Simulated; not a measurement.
One geometry of Ga(NH2tBu)Me3 (C7H20GaN), several levels of theory.

```yaml
crystal:
  periodic: [false, false, false]
  atoms:
    - {symbol: Ga, position_ang: [-0.364129, -0.538024, -1.621997]}
    - {symbol: N, position_ang: [-0.329696, -0.542348, 0.591215]}
    - {symbol: C, position_ang: [0.310256, 0.450295, 1.511780]}
    - {symbol: C, position_ang: [0.023412, 0.055307, 2.971212]}
    - {symbol: C, position_ang: [1.820757, 0.440185, 1.246062]}
    - {symbol: C, position_ang: [-0.282307, 1.831841, 1.207851]}
    - {symbol: H, position_ang: [-1.336302, -0.602418, 0.808549]}
    - {symbol: H, position_ang: [0.039362, -1.482781, 0.799149]}
    - {symbol: H, position_ang: [-1.067679, 0.042431, 3.175937]}
    - {symbol: H, position_ang: [0.488399, 0.773884, 3.675760]}
    - {symbol: H, position_ang: [0.430435, -0.951664, 3.200931]}
    - {symbol: H, position_ang: [2.254033, -0.565606, 1.427223]}
    - {symbol: H, position_ang: [2.043558, 0.723157, 0.200271]}
    - {symbol: H, position_ang: [2.331237, 1.153535, 1.922183]}
    - {symbol: H, position_ang: [-0.074141, 2.133650, 0.164074]}
    - {symbol: H, position_ang: [-1.382949, 1.837560, 1.349704]}
    - {symbol: H, position_ang: [0.150405, 2.590799, 1.888575]}
    - {symbol: C, position_ang: [1.568470, -0.599514, -2.153450]}
    - {symbol: H, position_ang: [2.155624, -1.325410, -1.552518]}
    - {symbol: H, position_ang: [2.073549, 0.386824, -2.089988]}
    - {symbol: H, position_ang: [1.639595, -0.929551, -3.212026]}
    - {symbol: C, position_ang: [-1.440357, 1.095421, -2.067191]}
    - {symbol: H, position_ang: [-1.842517, 0.993665, -3.097896]}
    - {symbol: H, position_ang: [-0.847713, 2.033379, -2.043133]}
    - {symbol: H, position_ang: [-2.315103, 1.227680, -1.395748]}
    - {symbol: C, position_ang: [-1.357823, -2.288603, -1.698876]}
    - {symbol: H, position_ang: [-2.348239, -2.247346, -1.195846]}
    - {symbol: H, position_ang: [-0.785776, -3.132009, -1.255006]}
    - {symbol: H, position_ang: [-1.554351, -2.564312, -2.756810]}
basis:
  gaussian: {orbitals: def2-TZVP, initial_orbitals: start.molden}
hamiltonian: {xc: {name: revPBE}, dispersion: d4}
scf: {omitted_lower_state_checks: [starts]}
output: {orbitals: {seedname: orbitals}}
```

The file start.molden holds the orbitals of an earlier run on this structure, at another level or in another basis.

```sh
$ dft run in.yaml --threads 4 --pin off --events-out ev --progress --plain --max-ram 6963MiB
```

Shortened log:

```
Functional definition: revPBE
2663 factors; their error is unknown
mean field evaluation 1: about -61451.0632 eV, gradient 1.4e1 eV
mean field evaluation 2: about -61451.2342 eV, gradient 1.8e-1 eV
mean field evaluation 4: about -61451.1436 eV, gradient 9.8e-4 eV
mean field -61451.14362281 eV, -2258.2878750573 hartree, gradient 1.0e-5 eV, S^2 0.000000; 0 other end points of the search recorded, 0 dependent functions left out
reference -61451.14370568 eV, -2258.2878781025 hartree; 50, 50 occupied and 366, 366 virtual orbitals, 2663 factors
Total energy: -61453.36749076 eV, -2258.3696006969 hartree
Checks for a lower state left out: starts
```

Run time 7.5 s (4 threads of Arm Neoverse V2 on a shared host), peak host memory 1 GiB.

As the first input, with `hamiltonian: {xc: r2scan, dispersion: d4}` (abridged; 14 s):

```
Functional definition: r2SCAN
mean field -61452.22573516 eV, -2258.3276419525 hartree, gradient 8.4e-6 eV, S^2 0.000000
Total energy: -61452.44857868 eV, -2258.3358313009 hartree
Checks for a lower state left out: starts
```

First input, but with `gaussian: {orbitals: def2-SVP, initial_orbitals: start.molden}`, `hamiltonian: {xc: pbe, dispersion: d4}` (abridged; 4 s):

```
Functional definition: PBE
mean field -61420.44676194 eV, -2257.1597862272 hartree, gradient 1.6e-5 eV, S^2 0.000000
Total energy: -61421.21525725 eV, -2257.1880279091 hartree
Checks for a lower state left out: starts
```

First input, but with `hamiltonian: {xc: {name: B2PLYP}}` and without the key `output` (abridged; 25 s):

```
Functional definition: B2PLYP
mean field -61424.06073397 eV, -2257.2925972498 hartree, gradient 5.9e-6 eV, S^2 0.000000
17 core orbitals not correlated: weight in the atoms' cores, before any rotation towards them, 1.000 or more for the frozen orbitals, at most 0.000 for the correlated occupied ones
second order -55.46905458 eV of doubles, -0.00000000 eV of singles
Total energy: -61439.03764311 eV, -2257.8429885088 hartree
Checks for a lower state left out: starts
```

Geometry: PBE-D4/def2-SVP.

Correlated methods freeze 17 core orbitals; core or outer-core shells of Ga are correlated, in sets that lack core-valence functions.
